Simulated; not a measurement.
Program: an electronic-structure code.

The input (input.yaml):

```yaml
crystal:
  periodic: [false, false, false]
  atoms:
    - { symbol: F, position_ang: [-2.490141, 1.435961, 0.681962] }
    - { symbol: C, position_ang: [-1.674878, 0.714797, -0.202802] }
    - { symbol: O, position_ang: [-0.443918, 0.408055, 0.521857] }
    - { symbol: Si, position_ang: [0.648584, -0.488412, -0.476228] }
    - { symbol: P, position_ang: [2.471712, -0.90711, 0.717959] }
    - { symbol: H, position_ang: [-1.478313, 1.336903, -1.128976] }
    - { symbol: H, position_ang: [-2.2155, -0.223088, -0.536797] }
    - { symbol: H, position_ang: [0.963158, 0.275205, -1.670599] }
    - { symbol: H, position_ang: [0.01401, -1.716804, -0.920024] }
    - { symbol: H, position_ang: [1.723041, -1.312074, 1.84277] }
    - { symbol: H, position_ang: [2.547644, 0.419466, 1.191376] }
basis:
  gaussian: { orbitals: STO-3G }
hamiltonian:
  xc: b3lyp
  dispersion: d4
md:
  timestep: 1.0
  n_steps: 25
  ensemble: nve
  temperature: 200.0
  initial_velocities: maxwell_boltzmann
  seed: 208849
  friction: 0.05
  temperature_schedule: [{ n_steps: 10, end_temperature: 100.0 }]
scf:
  lower_state_search: "off"
```

Launched with:

```bash
$ dft run input.yaml --threads 1 --pin off --max-ram 2048MiB --backend cpu --events-out ev --progress --plain --runs-dir out
```

What happens when this is run?

The input was rejected before any iteration.

```
Error: invalid value for `md.friction`: only applies to ensemble: nvt_langevin or npt_langevin — drop it or switch ensemble
```

The B3LYP-D4/STO-3G dynamics run behind this (11 atoms in its input) lasted 0.04 s of wall time on one thread of Arm Neoverse N1. The host was shared with other jobs. The program was a development build.
